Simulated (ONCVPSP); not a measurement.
# mercury: ONCV pseudisation with PBE, scalar-relativistic reference atom.

Input for ONCVPSP 4.0.1:

```
# ATOM AND REFERENCE CONFIGURATION
# atsym  z   nc   nv     iexc    psfile
  Hg 80.00   12    3        4      upf
#
#   n    l    f
    1    0    2.00
    2    0    2.00
    2    1    6.00
    3    0    2.00
    3    1    6.00
    3    2   10.00
    4    0    2.00
    4    1    6.00
    4    2   10.00
    4    3   14.00
    5    0    2.00
    5    1    6.00
    5    2   10.00
    6    0    1.50
    6    1    0.50
#
# PSEUDOPOTENTIAL AND OPTIMIZATION
# lmax
    3
#
#   l,   rc,      ep,       ncon, nbas, qcut
    0    2.15    0.00    3    7    3.40
    1    3.40    0.00    5    9    2.60
    2    2.25    0.00    4    9    7.70
    3    2.15    0.06    4    7    5.50
#
# LOCAL POTENTIAL
# lloc, lpopt,  rc(5),   dvloc0
    3    5    2.15    0.00
#
# VANDERBILT-KLEINMAN-BYLANDER PROJECTORs
# l, nproj, debl
    0    2    1.30
    1    2    2.40
    2    1    2.30
    3    0    3.70
#
# MODEL CORE CHARGE
# icmod, fcfact, rcfact
    3    3.50    1.25
#
# LOG DERIVATIVE ANALYSIS
# epsh1, epsh2, depsh
   -2.00    5.00    0.02
#
# OUTPUT GRID
# rlmax, drl
    6.00    0.01
#
# TEST CONFIGURATIONS
# ncnf
    4
# nvcnf
#   n    l    f
    3
    5    2   10.00
    6    0    2.00
    6    1    0.00
#
    3
    5    2   10.00
    6    0    1.00
    6    1    0.00
#
    3
    5    2   10.00
    6    0    0.00
    6    1    0.00
#
    3
    5    2    8.00
    6    0    0.00
    6    1    0.00
#
```

Command:

```bash
oncvpsp.x < Hg.dat > Hg.out
```

Output (shortened: citation, most of the input echo, consistency checks and plot data are left out):

```
ONCVPSP  (Optimized Norm-Conservinng Vanderbilt PSeudopotential)
scalar-relativistic version 4.0.1

#   n    l    f        energy (Ha)
    1    0    2.00    -3.0571540E+03
    2    0    2.00    -5.4185114E+02
    2    1    6.00    -4.6716470E+02
    3    0    2.00    -1.2861588E+02
    3    1    6.00    -1.0704255E+02
    3    2   10.00    -8.4372716E+01
    4    0    2.00    -2.8313342E+01
    4    1    6.00    -2.1242229E+01
    4    2   10.00    -1.2859786E+01
    4    3   14.00    -3.5674915E+00
    5    0    2.00    -4.3872753E+00
    5    1    6.00    -2.4889011E+00
    5    2   10.00    -4.0499697E-01
    6    0    1.50    -2.8189255E-01
    6    1    0.50    -5.9675829E-02

Reference configufation results
  iterations    27
  all-electron total energy (Ha)   -1.96226031D+04

Begin loop to  construct optimized pseudo wave functions
and semi-local pseudopoentials for all angular momenta

   Wellstate for l =  0  n =  7
     eigenvalue =   1.0181
     asymptotic potential =   1.5181
     half-point radius =  3.6049

Calculating optimized projector #   1

 for l=   0

    Fraction of norm inside rc  0.337056
    Optimizing pswf for qcut=   3.39 a_B^-1,  ecut=   5.75 Ha
    Residual kinetic energy error=  3.36D-04 Ha
 ERROR pspot:  first pseudo wave function has node,          program will stop
 ERROR pspot: try changing psp parameters for this l
```

The run stopped because the optimised pseudo-wave of the first projector has a node, so the radial equation cannot be inverted for a potential.

The run took about 0.5 s on one core of a shared server CPU.
